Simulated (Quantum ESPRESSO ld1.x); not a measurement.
The neptunium ion Np57+, 36 electrons, occupied as [Kr] (the NIST ground configuration). Method: Dirac Kohn-Sham, LDA (Slater exchange, Perdew-Zunger correlation), spin-unpolarised, spherical densities, point nucleus; computed with ld1.x of Quantum ESPRESSO 7.5.

Normalised radial functions P(r) = r R(r) (large component), r in bohr:

```
   r/bohr * 4p1/2 (the largest magnitude, 2.21, reaches the edge; | marks zero)
 0.001895                             |*
 0.002448                             | *
 0.003137                             | *
 0.004019                             |  *
 0.005192                             |   *
 0.006654                             |    *
 0.008595                             |     *
  0.01101                             |       *
  0.01423                             |         *
  0.01823                             |          *
  0.02336                             |           *
  0.03018                             |          *
  0.03867                             |       *
  0.04996                             |*
  0.06402                      *      |
  0.08269              *              |
    0.106            *                |
   0.1358                    *        |
   0.1754                             |      *
   0.2248                             |                     *
   0.2904                             |                          *
   0.3721                             |                  *
   0.4807                             |       *
   0.6159                             | *
   0.7893                             *
     1.02                             *
    1.307                             *
```

4p1/2: eigenvalue -4013.9 eV, 2 radial nodes at r = 0.0520, 0.158 bohr, <r> = 0.281 bohr, 90 % of the charge inside 0.403 bohr.

Run time: the calculation behind this took 1.1 s of wall time on one thread (processor not recorded).
